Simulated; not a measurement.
`C[SiH](C)[SnH3]` + `N=C=O` → `O=C=[N][SnH3]` + `C[SiH2]C`  (cleavage of the Sn–Si bond)

Computed with an electronic-structure code on PBE0-D4/def2-TZVP structures; ΔE is electronic, products minus reactants. CBS: MP2 limit from def2 TZ/QZ plus the TZ coupled-cluster correction, frozen cores. This one scheme is used for every species. def2 core potentials past Kr. For Sn outer-core shells are correlated without core-valence functions, which leaves a few kJ/mol of doubt a bond. Each species was taken in one conformer, which may not be the lowest.

`C[SiH](C)[SnH3]`:

Cartesian coordinates in Å:
```
C 1.420 -1.061 -0.714
Si 0.501 0.269 0.236
C -0.152 -0.397 1.864
Sn -1.433 1.188 -1.181
H 1.824 -0.671 -1.651
H 2.254 -1.447 -0.121
H 0.759 -1.898 -0.954
H 1.430 1.404 0.511
H -0.857 -1.215 1.697
H -0.667 0.382 2.431
H 0.669 -0.776 2.478
H -2.308 2.410 -0.361
H -2.553 -0.047 -1.576
H -0.888 1.858 -2.658
```

`N=C=O`:

```xyz
4

N     0.441    0.626   -0.015
C    -0.046   -0.469    0.141
O    -0.395   -1.554    0.358
H     0.001    1.397   -0.484
```

`O=C=[N][SnH3]`:

Cartesian coordinates in Å:
```
O -1.261 -2.665 -0.752
C -0.877 -1.562 -0.723
N -0.510 -0.420 -0.758
Sn 0.492 0.925 0.371
H 1.566 1.677 -0.708
H -0.693 1.988 0.967
H 1.283 0.058 1.602
```

`C[SiH2]C`:

Cartesian coordinates in Å:
```
C -0.971 -0.834 0.929
Si 0.421 0.337 0.486
C 0.590 0.530 -1.368
H -1.064 -0.941 2.012
H -0.795 -1.826 0.506
H -1.926 -0.467 0.544
H 1.702 -0.177 1.052
H 0.166 1.670 1.104
H 0.801 -0.432 -1.842
H 1.405 1.214 -1.618
H -0.330 0.927 -1.804
```

```csv
species,MP2/def2-QZVPP energy (Eh)
`C[SiH](C)[SnH3]`,-584.97110
`N=C=O`,-168.46171
`O=C=[N][SnH3]`,-383.51922
`C[SiH2]C`,-369.92310
```

(1) Work out ΔE.

Largest T1 diagnostic among the species: 0.018.

## Answers

(1) ΔE = (-383.51922) + (-369.92310) − (-584.97110) − (-168.46171) = -0.00951 Eh = -25.0 kJ/mol. CCSD(T)/CBS gives -21.4 kJ/mol.

In def2-TZVPP, CCSD(T) changes the Hartree–Fock value by +27.9 kJ/mol (the triples alone add +3.0 kJ/mol) and MP2 changes it by +26.6 kJ/mol. From PBE to PBE0 (25 % exact exchange), in def2-TZVPP and without D4, ΔE moves by −6.4 kJ/mol. The D4 term adds +5.8 kJ/mol with B3LYP and +3.5 kJ/mol with PBE0; it sums over pairs of atoms, weighted by their polarisabilities, and B3LYP, whose exchange is more repulsive, gets the larger term.

B3LYP here is the variant with VWN-RPA as its local correlation; programs differ in this.

Wall-clock times of runs on species here (4 to 14 atoms): PBE0-D4/def2-TZVPP single point (4 runs), 1.1 to 2.4 s each on 2 to 4 threads, plus one NVIDIA H100 GPU for one of the runs; PBE0-D4/def2-TZVP relaxation (4 runs), 8 to 15 s each on 2 to 4 threads, plus one NVIDIA H100 GPU for one of the runs; CCSD(T)/def2-TZVPP single point (4 runs), 3.2 to 46 s each on 2 to 4 threads, plus one NVIDIA H100 GPU for one of the runs; PBE0-D4/def2-TZVP vibrational analysis (3 runs), 16 to 87 s each on 2 to 4 threads. They ran on AMD EPYC 7R13 or Arm Neoverse V2 (where recorded). Some hosts and some GPUs were shared with other jobs. The program was a development build.
